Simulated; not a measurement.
Cu(NH3)(SMe) (CH₆CuNS). Total charge 0; singlet. Geometry PBE0-D4/def2-SVP, basis def2-TZVP.

```csv
run,HOMO (eV),LUMO (eV)
A,-4.04,-1.37
B,-3.95,-0.91
C,-3.79,-1.49
D,-7.18,1.05
E,-7.40,1.52
F,-3.66,-1.51
```

Problem. The runs used B97M-V, BLYP, HF, PBE, r2SCAN, ωB97X-V. Estimate which is which.

Solution. A B97M-V (0 % exact exchange); B r2SCAN (0 % exact exchange); C PBE (0 % exact exchange); D ωB97X-V (range-separated); E HF (100 % exact exchange); F BLYP (0 % exact exchange). Exact exchange lowers occupied and raises empty levels; among semilocal functionals meta-GGAs tend to open the gap a little, and such runs are hard to tell apart. The gap grows from 2.15 eV (BLYP) to 8.92 eV (HF).

Timing: 6 timed runs behind this (inputs of 10 atoms) took 1.4 to 6 s of wall time each (median 2.3 s), on 4 threads of Intel Xeon Platinum 8259CL. The hosts were shared with other jobs. The program was a development build.
